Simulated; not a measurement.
ReCp(CO)2(NHMe2) (C9H12NO2Re). Charge 0, multiplicity 1. Geometry PBE-D4/def2-SVP; atoms count from 1.

Cartesian coordinates in Å:
```
Re 0.678 0.092 -0.257
C 0.761 0.380 2.086
C 0.889 1.667 1.468
C 2.070 1.622 0.629
C 2.670 0.322 0.771
C 1.863 -0.446 1.697
H -0.040 0.082 2.777
H 0.232 2.531 1.619
H 2.477 2.457 0.048
H 3.613 -0.005 0.316
H 2.067 -1.465 2.047
C 1.322 -1.252 -1.435
O 1.825 -2.074 -2.117
C 0.222 1.184 -1.744
O 0.002 1.935 -2.629
N -1.382 -0.792 -0.223
C -1.828 -1.425 -1.485
C -2.396 0.172 0.260
H -1.307 -1.542 0.478
H -1.114 -2.216 -1.774
H -1.835 -0.660 -2.284
H -2.849 -1.856 -1.381
H -3.397 -0.305 0.363
H -2.083 0.586 1.236
H -2.463 1.008 -0.461
```

In the def2 sets Re takes a core potential; there is no spin–orbit coupling.

(1) Estimate the Mulliken populations from the PBE0/def2-TZVP orbitals of the program.

(2) And the Mayer bond orders between heavy atoms (over 0.3)?

Results:

(1) 
| atom | charge (e) | d electrons |
| --- | --- | --- |
| Re1 | 0.20 | 5.55 |
| C2 | -0.19 | – |
| C3 | -0.17 | – |
| C4 | -0.17 | – |
| C5 | -0.17 | – |
| C6 | -0.13 | – |
| H7 | 0.13 | – |
| H8 | 0.13 | – |
| H9 | 0.15 | – |
| H10 | 0.15 | – |
| H11 | 0.14 | – |
| C12 | 0.10 | – |
| O13 | -0.22 | – |
| C14 | 0.04 | – |
| O15 | -0.22 | – |
| N16 | -0.32 | – |
| C17 | -0.30 | – |
| C18 | -0.29 | – |
| H19 | 0.25 | – |
| H20 | 0.17 | – |
| H21 | 0.16 | – |
| H22 | 0.13 | – |
| H23 | 0.13 | – |
| H24 | 0.15 | – |
| H25 | 0.16 | – |
Mulliken values depend strongly on the basis.

(2) Re1–C2 0.41 (2.36 Å); Re1–C3 0.40 (2.35 Å); Re1–C4 0.48 (2.25 Å); Re1–C5 0.50 (2.25 Å); Re1–C6 0.42 (2.35 Å); Re1–C12 1.54 (1.90 Å); Re1–C14 1.54 (1.90 Å); Re1–N16 0.44 (2.24 Å); C2–C3 1.24 (1.43 Å); C2–C6 1.26 (1.43 Å); C3–C4 1.19 (1.45 Å); C4–C5 1.28 (1.44 Å); C5–C6 1.17 (1.45 Å); C12–O13 2.12 (1.18 Å); C14–O15 2.11 (1.18 Å); N16–C17 0.96 (1.48 Å); N16–C18 0.97 (1.48 Å).
